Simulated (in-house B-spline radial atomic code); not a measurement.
Whole-atom quantities along the 25-electron series, configuration 1s2 2s2 2p6 3s2 3p6 3d3/2(4) 3d5/2(3). Breit and QED terms are first order and not part of the total energy; the density at the nucleus is averaged over the nuclear charge. Computed with a B-spline radial code for spherical atoms: Dirac-Hartree-Fock, jj configuration that fills j = l - 1/2 first, finite nuclei.

For ions that NIST doesn't list, the configuration is carried over from the isoelectronic series.

| ion | Z | E/Z² (Eh) | Σ<r²> (bohr²) | n(0)/Z³ (bohr⁻³) | Lamb diamagnetic shielding (ppm) | repulsion over attraction | Breit energy (eV) | vacuum polarisation (eV) |
| --- | --- | --- | --- | --- | --- | --- | --- | --- |
| Md76+ | 101 | -2.8945 | 0.28066 | 10.915 | 12742.7 | 0.044519 | 1252.73 | -380.61 |
| No77+ | 102 | -2.9076 | 0.27336 | 11.527 | 12984.5 | 0.043886 | 1298.62 | -405.71 |
| Lr78+ | 103 | -2.921 | 0.2663 | 12.118 | 13231.9 | 0.043261 | 1345.93 | -432.27 |
| Rf79+ | 104 | -2.9346 | 0.25946 | 12.812 | 13486.9 | 0.042638 | 1394.83 | -460.98 |
| Db80+ | 105 | -2.9485 | 0.25285 | 13.556 | 13749.1 | 0.04202 | 1445.33 | -491.71 |
| Sg81+ | 106 | -2.9627 | 0.24644 | 14.352 | 14019 | 0.041407 | 1497.5 | -524.64 |
| Bh82+ | 107 | -2.9772 | 0.24022 | 15.205 | 14297 | 0.040798 | 1551.39 | -559.94 |
| Hs83+ | 108 | ? | ? | ? | ? | ? | ? | ? |
| Mt84+ | 109 | -3.0071 | 0.22837 | 17.021 | 14877.9 | 0.039595 | 1664.6 | -638 |
| Ds85+ | 110 | ? | ? | ? | ? | ? | ? | ? |
| Rg86+ | 111 | -3.0384 | 0.21722 | 19.139 | 15497.5 | 0.038404 | 1785.73 | -728.1 |
| Cn87+ | 112 | -3.0546 | 0.21189 | 20.305 | 15823 | 0.037813 | 1849.47 | -778.19 |
| Fl89+ | 114 | -3.0882 | 0.2017 | 22.922 | 16509.2 | 0.036638 | 1983.88 | -890.13 |
| Mc90+ | 115 | -3.1057 | 0.19682 | 24.442 | 16872.4 | 0.036052 | 2054.87 | -953.06 |
| Lv91+ | 116 | -3.1237 | 0.19208 | 26.001 | 17248.1 | 0.035471 | 2128.4 | -1020.32 |
| Ts92+ | 117 | ? | ? | ? | ? | ? | ? | ? |
| Og93+ | 118 | -3.1612 | 0.18299 | 29.61 | 18046.9 | 0.034308 | 2284.12 | -1172.06 |

Fill in the row of Hs83+.

E/Z² (Eh): -2.992; Σ<r²> (bohr²): 0.23421; n(0)/Z³ (bohr⁻³): 16.15; Lamb diamagnetic shielding (ppm): 14584; repulsion over attraction: 0.040192; Breit energy (eV): 1607.14; vacuum polarisation (eV): -597.98.

Fill in the row of Ds85+.

E/Z² (Eh): -3.0225; Σ<r²> (bohr²): 0.22271; n(0)/Z³ (bohr⁻³): 18; Lamb diamagnetic shielding (ppm): 15182; repulsion over attraction: 0.038999; Breit energy (eV): 1724.08; vacuum polarisation (eV): -681.19.

Fill in the row of Ts92+.

E/Z² (Eh): -3.1422; Σ<r²> (bohr²): 0.18747; n(0)/Z³ (bohr⁻³): 27.737; Lamb diamagnetic shielding (ppm): 17639.6; repulsion over attraction: 0.034889; Breit energy (eV): 2204.78; vacuum polarisation (eV): -1093.28.

With what power of Z does the column «Breit energy (eV)» change over this range?

A fit of the logarithm of its size against log Z from Z = 101 to 118 has slope 3.86.

Run times: 17 timed runs behind this took 0.23 to 0.4 s of wall time each (median 0.3 s), on one thread (processor not recorded).
